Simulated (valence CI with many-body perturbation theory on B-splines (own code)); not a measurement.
Cm¹⁵⁺: electric-dipole lines

Method: relativistic CI+MBPT: three valence electrons over a frozen Dirac-Fock core [Xe] 4f14 5d10, radial functions for each j: 8 s, 8 p, 9 d, 9 f, 6 g, 3 h, 2 i, with the one-electron correlation potential Σ1, the two-electron term Σ2, the three-electron term Σ3, Breit, model QED; selected CI, second order for the rest (own B-spline code, finite nucleus).

No measured levels were compared; by estimate terms of the open shell hold to a few per cent of their energy, and close levels can change places; configurations with another count of f electrons can be misplaced by thousands of cm⁻¹. Core correlation moves these levels by up to 15000 cm⁻¹, and in measured spectra 5 to 20 % of such shifts remained as error; rates that hang on mixing are uncertain with them. The lowest computed level is not the ground level that NIST lists (2F°5/2, for many ions itself from theory).

Lines 101 to 150 of 204 in falling wavelength, among levels below 526780 cm⁻¹, chosen from the strongest by gf and those to the six lowest levels. Wavelengths and rates use the calculated energies, so an error of 5000 cm⁻¹ moves a line at 43.06 nm by 2.2 % and its rate by three times that or more. Electric multipoles are in the length gauge, E1 and E2 with the static RPA response of the core. Weak lines are less certain than strong ones. Lines between different terms over intervals too small for the method are left out, as are lines whose strength nearly cancels. The highest levels of a list are the least certain.

Levels are named by their leading jj configuration (3d3/2^4 stands for four electrons in 3d with j = 3/2), which in mixed levels can hold well under half, so a name can repeat and another be missing. Letters in brackets count levels of one name in rising energy.

| λ vac (nm) | Upper | Lower | A (s⁻¹) | log gf | Branch % |
| --- | --- | --- | --- | --- | --- |
| 43.06 | (5f5/2 5f7/2 6p1/2) J=9/2 [a] | (5f5/2^2 6s) J=9/2 | 4.30e+08 | -0.92 | 7.2 |
| 43.03 | (5f5/2 6s 6p3/2) J=5/2 [a] | (6s^2 6p3/2) J=3/2 | 2.30e+07 | -2.42 | 1.1 |
| 43.00 | (5f7/2 6s 6p1/2) J=7/2 [b] | (5f5/2 6s^2) J=5/2 | 1.63e+08 | -1.44 | 7.0 |
| 42.99 | (5f7/2 6s 6p1/2) J=5/2 | (5f5/2 6s^2) J=5/2 | 2.62e+08 | -1.36 | 11.6 |
| 42.73 | (5f5/2 6p1/2^2) J=5/2 | (5f5/2 6s 6p1/2) J=7/2 | 4.65e+09 | -0.12 | 33.2 |
| 42.63 | (5f5/2 5f7/2 6p1/2) J=7/2 | (5f5/2^2 6s) J=9/2 | 6.21e+07 | -1.87 | 1.0 |
| 42.63 | (5f7/2 6p1/2^2) J=7/2 | (5f7/2 6s 6p1/2) J=9/2 | 5.84e+09 | 0.10 | 43.6 |
| 42.50 | (5f5/2^2 6s) J=5/2 | (5f7/2 6s^2) J=7/2 | 2.12e+06 | -3.46 | 3.8 |
| 42.39 | (5f5/2^2 6p1/2) J=7/2 | (5f7/2 6s 6p1/2) J=5/2 | 3.07e+08 | -1.18 | 4.2 |
| 42.20 | (5f5/2 5f7/2 6p1/2) J=9/2 [a] | (5f5/2^2 6s) J=7/2 | 4.84e+07 | -1.89 | 0.8 |
| 42.10 | (6s 6p1/2 6p3/2) J=1/2 | (6s^2 6p3/2) J=3/2 | 3.23e+09 | -0.77 | 4.5 |
| 41.93 | (5f5/2 6s 6p3/2) J=3/2 [a] | (6s^2 6p3/2) J=3/2 | 5.96e+08 | -1.20 | 7.8 |
| 41.86 | (5f5/2^2 6s) J=7/2 | (5f5/2 6s^2) J=5/2 | 3.96e+07 | -2.08 | 10.8 |
| 41.83 | (5f5/2 5f7/2 6p1/2) J=9/2 [b] | (5f5/2^2 6s) J=9/2 | 2.56e+08 | -1.17 | 4.6 |
| 41.61 | (5f5/2 6s 6p3/2) J=1/2 | (6s^2 6p3/2) J=3/2 | 2.93e+08 | -1.82 | 4.6 |
| 41.24 | (5f5/2 5f7/2 6s) J=7/2 [a] | (5f7/2 6s^2) J=7/2 | 2.31e+05 | -4.33 | 88.9 |
| 41.06 | (5f5/2^2 6p1/2) J=7/2 | (5f7/2 6s 6p1/2) J=9/2 | 2.95e+08 | -1.22 | 4.0 |
| 41.01 | (5f5/2 5f7/2 6p1/2) J=9/2 [b] | (5f5/2^2 6s) J=7/2 | 1.14e+08 | -1.54 | 2.1 |
| 41.00 | (5f5/2 5f7/2 6s) J=9/2 [a] | (5f7/2 6s^2) J=7/2 | 9.60e+07 | -1.62 | 100.0 |
| 40.74 | (5f7/2 6p1/2^2) J=7/2 | (5f7/2 6s 6p1/2) J=7/2 [a] | 5.73e+08 | -0.94 | 4.3 |
| 40.72 | (5f5/2 5f7/2 6p1/2) J=7/2 | (5f7/2 6s 6p1/2) J=5/2 | 1.42e+08 | -1.55 | 2.3 |
| 40.43 | (5f5/2 6p1/2^2) J=5/2 | (5f5/2 6s 6p1/2) J=5/2 [a] | 6.23e+08 | -1.04 | 4.4 |
| 40.42 | (5f7/2 6p1/2^2) J=7/2 | (5f5/2 6s 6p1/2) J=5/2 [b] | 4.61e+08 | -1.04 | 3.4 |
| 40.33 | (5f5/2^2 6p1/2) J=9/2 | (5f5/2 6s 6p1/2) J=7/2 | 4.58e+07 | -1.95 | 0.8 |
| 40.30 | (5f5/2^2 6s) J=3/2 | (5f5/2 6s^2) J=5/2 | 1.02e+08 | -2.00 | 72.0 |
| 40.24 | (5f5/2 6s 6p1/2) J=3/2 | (6s^2 6p1/2) J=1/2 | 9.04e+07 | -2.06 | 4.8 |
| 40.05 | (5f5/2 5f7/2 6s) J=9/2 [b] | (5f7/2 6s^2) J=7/2 | 1.71e+07 | -2.39 | 100.0 |
| 39.97 | (5f5/2 5f7/2 6p1/2) J=9/2 [b] | (5f7/2 6s 6p1/2) J=7/2 [b] | 1.01e+08 | -1.62 | 1.8 |
| 39.86 | (5f5/2 5f7/2 6p1/2) J=9/2 [a] | (5f7/2 6s 6p1/2) J=9/2 | 9.32e+07 | -1.65 | 1.6 |
| 39.73 | (5f5/2^2 6s) J=5/2 | (5f5/2 6s^2) J=5/2 | 5.14e+07 | -2.14 | 93.4 |
| 39.54 | (5f5/2 5f7/2 6s) J=5/2 [a] | (5f7/2 6s^2) J=7/2 | 7.60e+07 | -1.97 | 83.3 |
| 39.52 | (5f7/2 6s 6p3/2) J=5/2 [a] | (6s^2 6p3/2) J=3/2 | 1.04e+06 | -3.84 | 0.0 |
| 39.48 | (5f5/2 5f7/2 6s) J=7/2 [b] | (5f7/2 6s^2) J=7/2 | 2.06e+08 | -1.41 | 63.8 |
| 39.30 | (5f5/2^2 6p1/2) J=7/2 | (5f7/2 6s 6p1/2) J=7/2 [a] | 2.12e+08 | -1.41 | 2.9 |
| 39.10 | (5f5/2^2 6p1/2) J=5/2 | (5f5/2 6s 6p1/2) J=5/2 [b] | 2.17e+08 | -1.52 | 3.2 |
| 38.91 | (5f5/2^2 6p1/2) J=3/2 | (5f5/2 6s 6p1/2) J=5/2 [b] | 2.66e+08 | -1.62 | 4.8 |
| 38.63 | (5f5/2 5f7/2 6s) J=7/2 [a] | (5f5/2 6s^2) J=5/2 | 2.88e+04 | -5.29 | 11.1 |
| 38.34 | (5f5/2 5f7/2 6s) J=5/2 [b] | (5f7/2 6s^2) J=7/2 | 1.96e+05 | -4.59 | 2.2 |
| 38.21 | (5f7/2^2 6s) J=9/2 | (5f7/2 6s^2) J=7/2 | 1.67e+05 | -4.44 | 99.8 |
| 38.20 | (5f5/2^2 6p1/2) J=5/2 | (5f5/2 6s 6p1/2) J=7/2 | 4.51e+08 | -1.23 | 6.7 |
| 38.11 | (5f5/2^2 6p1/2) J=7/2 | (5f5/2 6s 6p1/2) J=7/2 | 6.72e+07 | -1.93 | 0.9 |
| 37.86 | (5f5/2 5f7/2 6p1/2) J=7/2 | (5f7/2 6s 6p1/2) J=7/2 [a] | 1.28e+08 | -1.66 | 2.1 |
| 37.49 | (5f7/2 6p1/2^2) J=7/2 | (5f5/2 6s 6p1/2) J=5/2 [a] | 3.98e+07 | -2.17 | 0.3 |
| 37.34 | (5f7/2 6s 6p3/2) J=3/2 | (6s^2 6p3/2) J=3/2 | 1.01e+09 | -1.07 | 7.1 |
| 37.28 | (5f5/2 6s 6p3/2) J=5/2 [b] | (6s^2 6p3/2) J=3/2 | 9.52e+06 | -2.92 | 0.0 |
| 37.13 | (5f5/2 5f7/2 6s) J=5/2 [a] | (5f5/2 6s^2) J=5/2 | 1.06e+07 | -2.88 | 11.7 |
| 37.08 | (5f5/2 5f7/2 6s) J=7/2 [b] | (5f5/2 6s^2) J=5/2 | 1.17e+08 | -1.72 | 36.2 |
| 36.85 | (5f7/2^2 6s) J=7/2 | (5f7/2 6s^2) J=7/2 | 2.83e+07 | -2.34 | 88.4 |
| 36.35 | (5f5/2^2 6p1/2) J=5/2 | (5f5/2 6s 6p1/2) J=5/2 [a] | 1.28e+08 | -1.82 | 1.9 |
| 36.27 | (5f5/2^2 6p1/2) J=7/2 | (5f5/2 6s 6p1/2) J=5/2 [a] | 6.04e+07 | -2.02 | 0.8 |

Timing: the calculation behind this took 4.9 min of wall time on one thread of AMD EPYC 7R43 (Zen 3). The host was shared with other jobs, which can slow a run.
